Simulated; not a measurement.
All-electron atom: Ac V in [Hg] 6p5.

All-electron calculation, scalar-relativistic Kohn-Sham, PBEsol, spin-polarised, spherical densities, finite nucleus; open shells are filled with parallel spins first (spin-orbit coupling, left out, can overturn this in heavy ions); Fermi nuclear charge, rms radius 5.6697 fm. Program: a radial shooting solver on a logarithmic mesh with Libxc functionals.

Energy parts (hartree):
| part | energy |
|---|---|
| total | -25682.0707 |
| kinetic | 29776.9911 |
| electron-nucleus | -64543.9970 |
| Hartree | 9522.1305 |
| exchange-correlation | -437.1953 |

Orbitals (lengths in bohr, moments of r in powers of bohr; <r^-3> diverges for s and p1/2):
[
 {"orbital": "1s up", "occ.": "1", "eigenvalue (hartree)": "-3931.825", "<r>": "0.01434", "<1/r>": "115.6", "<r^-3>": "-"},
 {"orbital": "1s down", "occ.": "1", "eigenvalue (hartree)": "-3931.823", "<r>": "0.01434", "<1/r>": "115.6", "<r^-3>": "-"},
 {"orbital": "2s up", "occ.": "1", "eigenvalue (hartree)": "-727.0217", "<r>": "0.06023", "<1/r>": "27.24", "<r^-3>": "-"},
 {"orbital": "2s down", "occ.": "1", "eigenvalue (hartree)": "-727.0210", "<r>": "0.06023", "<1/r>": "27.24", "<r^-3>": "-"},
 {"orbital": "2p up", "occ.": "3", "eigenvalue (hartree)": "-611.2075", "<r>": "0.05563", "<1/r>": "23.15", "<r^-3>": "41290"},
 {"orbital": "2p down", "occ.": "3", "eigenvalue (hartree)": "-611.2064", "<r>": "0.05563", "<1/r>": "23.15", "<r^-3>": "41290"},
 {"orbital": "3s up", "occ.": "1", "eigenvalue (hartree)": "-182.2821", "<r>": "0.1553", "<1/r>": "10.07", "<r^-3>": "-"},
 {"orbital": "3s down", "occ.": "1", "eigenvalue (hartree)": "-182.2812", "<r>": "0.1553", "<1/r>": "10.07", "<r^-3>": "-"},
 {"orbital": "3p up", "occ.": "3", "eigenvalue (hartree)": "-149.8297", "<r>": "0.1588", "<1/r>": "8.907", "<r^-3>": "9884"},
 {"orbital": "3p down", "occ.": "3", "eigenvalue (hartree)": "-149.8286", "<r>": "0.1588", "<1/r>": "8.907", "<r^-3>": "9884"},
 {"orbital": "3d up", "occ.": "5", "eigenvalue (hartree)": "-120.1182", "<r>": "0.1442", "<1/r>": "8.296", "<r^-3>": "1131"},
 {"orbital": "3d down", "occ.": "5", "eigenvalue (hartree)": "-120.1172", "<r>": "0.1442", "<1/r>": "8.296", "<r^-3>": "1131"},
 {"orbital": "4s up", "occ.": "1", "eigenvalue (hartree)": "-46.25403", "<r>": "0.3379", "<1/r>": "4.380", "<r^-3>": "-"},
 {"orbital": "4s down", "occ.": "1", "eigenvalue (hartree)": "-46.25258", "<r>": "0.3379", "<1/r>": "4.380", "<r^-3>": "-"},
 {"orbital": "4p up", "occ.": "3", "eigenvalue (hartree)": "-35.63235", "<r>": "0.3626", "<1/r>": "3.884", "<r^-3>": "2550"},
 {"orbital": "4p down", "occ.": "3", "eigenvalue (hartree)": "-35.63080", "<r>": "0.3626", "<1/r>": "3.884", "<r^-3>": "2550"},
 {"orbital": "4d up", "occ.": "5", "eigenvalue (hartree)": "-24.42227", "<r>": "0.3774", "<1/r>": "3.506", "<r^-3>": "263.8"},
 {"orbital": "4d down", "occ.": "5", "eigenvalue (hartree)": "-24.42057", "<r>": "0.3774", "<1/r>": "3.506", "<r^-3>": "263.8"},
 {"orbital": "4f up", "occ.": "7", "eigenvalue (hartree)": "-12.35893", "<r>": "0.3787", "<1/r>": "3.154", "<r^-3>": "57.70"},
 {"orbital": "4f down", "occ.": "7", "eigenvalue (hartree)": "-12.35713", "<r>": "0.3787", "<1/r>": "3.154", "<r^-3>": "57.71"},
 {"orbital": "5s up", "occ.": "1", "eigenvalue (hartree)": "-10.94003", "<r>": "0.7139", "<1/r>": "1.944", "<r^-3>": "-"},
 {"orbital": "5s down", "occ.": "1", "eigenvalue (hartree)": "-10.93625", "<r>": "0.7139", "<1/r>": "1.944", "<r^-3>": "-"},
 {"orbital": "5p up", "occ.": "3", "eigenvalue (hartree)": "-7.72729", "<r>": "0.8041", "<1/r>": "1.681", "<r^-3>": "573.3"},
 {"orbital": "5p down", "occ.": "3", "eigenvalue (hartree)": "-7.72349", "<r>": "0.8039", "<1/r>": "1.681", "<r^-3>": "573.4"},
 {"orbital": "5d up", "occ.": "5", "eigenvalue (hartree)": "-4.23190", "<r>": "0.9585", "<1/r>": "1.375", "<r^-3>": "46.84"},
 {"orbital": "5d down", "occ.": "5", "eigenvalue (hartree)": "-4.22554", "<r>": "0.9571", "<1/r>": "1.377", "<r^-3>": "46.96"},
 {"orbital": "6s up", "occ.": "1", "eigenvalue (hartree)": "-2.74162", "<r>": "1.568", "<1/r>": "0.8349", "<r^-3>": "-"},
 {"orbital": "6s down", "occ.": "1", "eigenvalue (hartree)": "-2.71509", "<r>": "1.565", "<1/r>": "0.8376", "<r^-3>": "-"},
 {"orbital": "6p up", "occ.": "3", "eigenvalue (hartree)": "-1.94605", "<r>": "1.867", "<1/r>": "0.6890", "<r^-3>": "101.2"},
 {"orbital": "6p down", "occ.": "2", "eigenvalue (hartree)": "-1.91607", "<r>": "1.869", "<1/r>": "0.6890", "<r^-3>": "101.4"}
]

The highest occupied level is 6p down at -52.139 eV. Spin moment in Bohr magnetons: 1. The electron density at the nucleus is 5.302e+06 e/bohr^3 (large components only). Summed over all electrons, <r^2> = 46.48 bohr^2, which gives a Langevin (diamagnetic) susceptibility term of -36.8 x 10^-6 cm^3/mol.

Time and hardware: the run behind this took 0.29 s (wall time) on one thread (processor not recorded).
